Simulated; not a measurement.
Cu(AsH3)(OMe) (CH₆AsCuO), relaxed as a singlet with RKS r2SCAN-D4/def2-SVP, starting from the GFN2-xTB geometry. Force threshold 0.02 eV/Å.

Start:

```xyz
10

Cu   -0.2515   -0.3999    0.2703
As   -2.3392   -0.4749   -0.5557
H    -3.2062    0.7273   -0.6378
H    -3.4220   -1.3165    0.0054
H    -2.6406   -0.8773   -1.9528
O     1.3708   -0.3541    0.9340
C     2.3950    0.4954    0.5578
H     2.6801    0.3664   -0.4995
H     3.2778    0.2763    1.1732
H     2.1358    1.5572    0.7052
```

```json
{"step": "1", "energy (eV)": "-108645.4038", "largest force component (eV/Å)": "0.726", "SCF passes": "19"}
{"step": "2", "energy (eV)": "-108645.4776", "largest force component (eV/Å)": "0.364", "SCF passes": "21"}
{"step": "3", "energy (eV)": "-108645.4867", "largest force component (eV/Å)": "0.187", "SCF passes": "22"}
{"step": "4", "energy (eV)": "-108645.4877", "largest force component (eV/Å)": "0.139", "SCF passes": "21"}
{"step": "5", "energy (eV)": "-108645.4886", "largest force component (eV/Å)": "0.035", "SCF passes": "22"}
{"step": "6", "energy (eV)": "-108645.4887", "largest force component (eV/Å)": "0.025", "SCF passes": "23"}
{"step": "7", "energy (eV)": "-108645.4887", "largest force component (eV/Å)": "0.005", "SCF passes": "14"}
```

Force components are those of the run's own axes.

End:

```xyz
10

Cu   -0.304   -0.357    0.207
As   -2.375   -0.477   -0.570
H    -3.231    0.770   -0.622
H    -3.406   -1.373    0.082
H    -2.633   -0.919   -1.995
O     1.328   -0.330    0.888
C     2.396    0.485    0.569
H     2.744    0.385   -0.487
H     3.278    0.241    1.202
H     2.202    1.573    0.725
```

By distances, no bond broke or formed. The bond that changes most is As2–H4, from 1.48 to 1.51 Å (atoms count from 1).

No frequencies were taken in this run, so the end may be a saddle point.

Run time 24 s (4 threads of Arm Neoverse N1 on a shared host).
